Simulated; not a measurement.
Reactions of C$_{2}$H$_{8}$SiTe, SMILES `C[SiH](C)[TeH]`.

Program: an electronic-structure code. Geometries: PBE0-D4/def2-TZVP. ΔE: electronic, gas phase. CBS: MP2 limit from def2 TZ/QZ plus the TZ coupled-cluster correction, frozen cores. This one scheme is used for every species. DFT in def2-TZVPP. def2 core potentials past Kr. For Te outer-core shells are correlated without core-valence functions, which leaves a few kJ/mol of doubt a bond. One conformer a species, not always the lowest.

```tsv
reaction	ωB97M-V (kJ/mol)	ωB97X-V (kJ/mol)	CCSD(T)/CBS(def2) (kJ/mol)
`C[SiH](C)[TeH]` + `BN` → `BN[SiH](C)C` + H₂Te	15	15	20
`C[SiH](C)[TeH]` + `O[BH][AlH][F]` → `[CH3][Al]([F])[BH]O` + `C[SiH2][TeH]`	-2	-2	-1
`C[SiH](C)[TeH]` + PH₃ → `C[SiH](C)P` + H₂Te	42	41	47
`C[SiH](C)[TeH]` + `N[SiH3]` → `N[SiH2][TeH]` + `C[SiH2]C`	-2	-2	0
`C[SiH](C)[TeH]` + `CO[SiH3]` → `[SiH3]OC[TeH]` + `C[SiH2]C`	101	101	100
`C[SiH](C)[TeH]` + `OC(=S)[TeH]` → `COC(=S)[TeH]` + `C[SiH2][TeH]`	84	79	84
`C[SiH](C)[TeH]` + NH₃ → `C[SiH](N)[TeH]` + CH₄	-56	-56	-54
`C[SiH](C)[TeH]` → `C[Si]C` + H₂Te	290	305	301
`C[SiH](C)[TeH]` + SiH₄ → `C[SiH](C)[SiH3]` + H₂Te	69	64	73
`C[SiH](C)[TeH]` + `N[Si](F)(F)F` → `CN[Si](F)(F)F` + `C[SiH2][TeH]`	85	80	87
```

Largest T1 diagnostic: 0.016, for `OC(=S)[TeH]`.

Wall-clock times of runs on species here (3 to 15 atoms): PBE0-D4/def2-TZVPP single point (24 runs), 0.25 to 4.7 s each; PBE0-D4/def2-TZVP vibrational analysis (21 runs), 1.5 s to 3.4 min each. They ran on 2 to 4 threads of various AMD EPYC, Arm Neoverse and Intel Xeon processors (where recorded). Some hosts were shared with other jobs. The program was a development build.
